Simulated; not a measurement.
Harmonic frequencies (cm⁻¹) at PBE0-D4/def2-TZVP from the program: 8, 97, 97, 304, 404, 408, 498, 532, 808, 858, 941, 941, 1150, 2182, 2189, 2189, 2554, 2633.

Which molecule is it?
A. `[BH2][Zn][SiH3]`
B. `N[SiH2][TeH]`
C. `O=C[O][GeH3]`
D. `[NH2][GeH]([OH])[F]`

A.

Wall times of runs on species here: PBE0-D4/def2-TZVP vibrational analysis (4 runs), 85 s to 2.5 min each. They ran on 2 threads of various Arm Neoverse and Intel Xeon processors. Shared hosts; development build.
